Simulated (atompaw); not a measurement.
**Cutoff test, americium, PAW (atompaw)**

atompaw 4.2.0.5 input, output lines left out:

```
Am 95
LDA-PW scalarrelativistic loggrid 2001 logderivrange -10 5 376
7 7 6 5 0 0
7 0 1
7 1 1
6 2 0
5 3 7
0 0 0
c
c
c
c
c
v
v
c
c
c
c
v
v
c
c
v
v
c
v
3
3.00 2.65 2.55 1.80
n
n
n
y
0.25
n
custom rrkj gramschmidtortho sinc
4 1 troulliermartins
2.05
2.05
1.95
3.00
0.90
3.00
3.00
1.60
```

The pseudo-atom Hamiltonian at the reference potential is diagonalised in spherical Bessel functions j_l(qr) that vanish at 20 bohr, with q² up to the cutoff. All-electron valence levels (Ry): 6s -3.8746, 7s -0.3739, 6p -1.8127, 7p -0.1284, 5d -8.2893, 6d -0.1874, 5f -0.3150.

**Question.** How do the lowest levels (Ry) of each channel move with the cutoff, and are there ghosts?

**Answer.**

```
cutoff (Ry)     s #1     s #2     p #1     p #2     d #1     d #2     f #1    f #2  Σ f·Δε (mRy)
          8  -3.8437  -0.3649  -1.7741  -0.1068  -0.1836   0.0216  -0.2645  0.0693       81735.5
         18  -3.8744  -0.3735  -1.8113  -0.1282  -0.1874   0.0212  -0.3148  0.0691       81030.2
         35  -3.8746  -0.3738  -1.8126  -0.1284  -2.9928  -0.1874  -0.3150  0.0689       52966.9
         55  -3.8746  -0.3739  -1.8126  -0.1284  -7.1255  -0.1875  -0.3150  0.0688       11639.8
         90  -3.8746  -0.3739  -1.8126  -0.1284  -8.1999  -0.1875  -0.3150  0.0688         895.2
        140  -3.8746  -0.3739  -1.8126  -0.1284  -8.2877  -0.1875  -0.3150  0.0688          17.4
        230  -3.8746  -0.3739  -1.8126  -0.1284  -8.2891  -0.1875  -0.3150  0.0688           3.1
        400  -3.8746  -0.3739  -1.8126  -0.1284  -8.2895  -0.1875  -0.3150  0.0688           0.0
```

Result: no extra level below or beside the all-electron valence levels (s, p, d, f tested); 10 mRy is reached at 200 Ry and 1 mRy at over 300 Ry.

Time and hardware: the atompaw run behind this took 9.9 s (wall time) on one thread (processor not recorded).
